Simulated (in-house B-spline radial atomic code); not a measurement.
Ionisation energies with and without relativity, with size and susceptibility from the Dirac run. Dirac energy differences include first-order Breit, QED and recoil terms. NIST's values go from ground level to ground level; the uncertainty of those that are theory runs from under 0.1 % in few-electron ions to several per cent in heavy many-electron ones. Computed with a B-spline radial code for spherical atoms: non-relativistic Hartree-Fock and Dirac-Hartree-Fock, averages of the configuration (point nuclei without relativity, finite nuclei with it).

For ions that NIST doesn't list, the configuration is carried over from the isoelectronic series.

Some pairs differ by more than the removed electron.

```tsv
ion	configuration	configuration after	ionisation non-relativistic (eV)	ionisation Dirac Breit and QED (eV)	tabulated value (eV)	tabulated kind	radius at density 0.001 (bohr)	diamagnetic susceptibility (10⁻⁶ cm³/mol)
H	1s1	bare	13.606	13.598	13.59844	tabulated theory	2.881	-2.3759
N	[He] 2s2 2p3	[He] 2s2 2p2	12.210	12.203	14.53413	measured	3.403	-9.9121
Ni	[Ar] 3d8 4s2	[Ar] 3d9	6.115	6.618	7.639878	measured	4.435	-29.496
Kr	[Ar] 3d10 4s2 4p6	[Ar] 3d10 4s2 4p5	?	?	?	measured	?	?
Au	[Xe] 4f14 5d10 6s1	[Xe] 4f14 5d10	?	?	?	measured	?	?
Es	[Rn] 5f11 7s2	[Rn] 5f11 7s1	4.382	5.260	6.3684	measured	5.162	-74.216
Db	[Rn] 5f14 6d3 7s2	[Rn] 5f14 6d2 7s2	8.605	5.425	6.8	tabulated theory	4.954	-69.823
Bh	[Rn] 5f14 6d5 7s2	[Rn] 5f14 6d4 7s2	10.876	7.173	7.7	semi-empirical	4.751	-67.403
Fl	[Rn] 5f14 6d10 7s2 7p2	[Rn] 5f14 6d10 7s2 7p1	5.887	6.228	-	-	4.819	-74.59
```

Task: Fill in the row of Kr.

Result: ionisation non-relativistic (eV): 13.268; ionisation Dirac Breit and QED (eV): 13.235; tabulated value (eV): 13.99961; radius at density 0.001 (bohr): 4.017; diamagnetic susceptibility (10⁻⁶ cm³/mol): -30.971.

Task: Fill in the row of Au.

Result: ionisation non-relativistic (eV): 5.916; ionisation Dirac Breit and QED (eV): 7.655; tabulated value (eV): 9.225554; radius at density 0.001 (bohr): 4.285; diamagnetic susceptibility (10⁻⁶ cm³/mol): -47.484.

Run times: 34 timed runs behind this took 0.01 to 3.4 s of wall time each (median 0.18 s), on one thread (processor not recorded).
